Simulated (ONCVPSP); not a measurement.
PBE ONCV dataset for nickel (Ni), fully relativistic all-electron reference.

- Element: nickel
- Generator: ONCVPSP 4.0.1
- Type: optimised norm-conserving Vanderbilt (ONCV)
- Functional: PBE
- Relativity: fully relativistic
- Frozen core: [Ne]
- Valence charge: 18
- Reference configuration: 3s2 3p6 3d8 4s1.75 4p0.25
- Partial waves: 3s+4s: rc 1.25 bohr, ncon 4, nbas 7, qcut 10.8 1/bohr, 2 projectors; 3p+4p: rc 1.15 bohr, ncon 4, nbas 9, qcut 13.6 1/bohr, 2 projectors; 3d: rc 0.85 bohr, ncon 4, nbas 9, qcut 15.4 1/bohr, local
- Local potential: the d channel
- Core correction: Teter function, fcfact 4.25, rcfact 1.5

Open shells are filled in proportion to 2j + 1.

All-electron outer shells of the reference configuration (PBE, scalar-relativistic, ld1.x):

| shell | level (eV) | outermost node (bohr) | outermost maximum (bohr) |
| --- | --- | --- | --- |
| 2s | -982.35 | 0.07 | 0.21 |
| 2p | -845.20 | – | 0.16 |
| 3s | -111.60 | 0.30 | 0.64 |
| 3p | -71.93 | 0.27 | 0.65 |
| 3d | -9.40 | – | 0.63 |
| 4s | -5.99 | 0.92 | 2.21 |
| 4p | -1.49 | 1.00 | 3.14 |

Results:

| Property | Result |
| --- | --- |
| Cutoffs needed | 105 Ha and 132 Ha (the cutoffs (Ha) at which the residual kinetic energy of the hardest occupied pseudo-wave falls to 1 and 0.1 mHa per electron) |
| Ghost test | ghosts flagged at negative energy: p3/2 at -3697.3 eV, p1/2 at -982.6 eV; GHOST(+) flagged for s at 364.1 eV; a true bound ghost makes a file unfit for plane-wave use |
| Configuration tests | 1 of 4 tests not solved or not reliable |
| rms error of d²Exc/dni dnj | 6.78 mHa without and 4.76 mHa with the model core |

Generation and tests took about 5.5 s on one core of a shared server CPU.
